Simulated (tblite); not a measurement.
Parent: `[CH3:1][CH2:2][C@@H:3]1[SiH2:4][SiH2:5][C@H:6]1[F:7]` with C1–C2–C3–Si4 -66°, C2–C3–Si4–Si5 -139°, C3–Si4–Si5–C6 12°, Si4–Si5–C6–F7 -136°, C2–C3–C6–Si5 145°, C4H11FSi2.

Computed geometry: GFN2-xTB, gas phase. One conformer each, not checked by frequencies here.

```
coordinate of the parent    value
                   C1–C2  1.523 Å
                   C2–C3  1.523 Å
                  C3–Si4  1.933 Å
                 Si4–Si5  2.330 Å
                  Si5–C6  1.945 Å
                   C6–F7  1.390 Å
                   C3–C6  1.541 Å
                C1–C2–C3   111.7°
               C2–C3–Si4   118.6°
                C2–C3–C6   114.0°
               Si4–C3–C6    99.7°
              C3–Si4–Si5    78.4°
              Si4–Si5–C6    76.7°
               Si5–C6–F7   115.9°
               C3–C6–Si5   101.4°
                C3–C6–F7   111.7°
```

**Question.** How does the shared frame change in `[CH:1]#[C:2][Si@@H:3]1[SiH2:4][C@H:5]([CH2:6][CH3:7])[C@H:8]1[F:9]` with Si4–C5–C6–C7 66°, C2–Si3–Si4–C5 -114°, Si3–Si4–C5–C6 135°, Si4–C5–C8–F9 -136°, C2–Si3–C8–C5 128°, C6H11FSi2? Atoms pair as C1 = C7, C2 = C6, C3 = C5, Si4 = Si4, Si5 = Si3, C6 = C8, F7 = F9 (parent first).

**Answer.** 
```
    parent    relative  value in the relative  change
     C1–C2       C7–C6                1.522 Å  -0.001
     C2–C3       C6–C5                1.524 Å  +0.001
    C3–Si4      C5–Si4                1.934 Å  +0.001
   Si4–Si5     Si4–Si3                2.334 Å  +0.004
    Si5–C6      Si3–C8                1.952 Å  +0.007
     C6–F7       C8–F9                1.390 Å   0.000
     C3–C6       C5–C8                1.544 Å  +0.003
  C1–C2–C3    C7–C6–C5                 112.0°    +0.3
 C2–C3–Si4   C6–C5–Si4                 118.0°    -0.6
  C2–C3–C6    C6–C5–C8                 113.4°    -0.6
 Si4–C3–C6   Si4–C5–C8                 100.7°    +1.0
C3–Si4–Si5  C5–Si4–Si3                  78.6°    +0.2
Si4–Si5–C6  Si4–Si3–C8                  77.2°    +0.5
 Si5–C6–F7   Si3–C8–F9                 115.0°    -0.9
 C3–C6–Si5   C5–C8–Si3                 101.5°    +0.1
  C3–C6–F7    C5–C8–F9                 111.2°    -0.5
```

Of the parent's bonds, Si5–C6 changes most (+0.007 Å). Bonds of the relative outside the shared frame: C1≡C2 1.203, C2–Si3 1.851 Å. Point group C1 → C1.

Of two timed runs behind this (GFN2-xTB geometry optimisation; inputs of 18 to 20 atoms), the shorter took 1.1 s of wall time and the longer 1.5 s, on one thread of Arm Neoverse N1. The hosts were shared with other jobs.
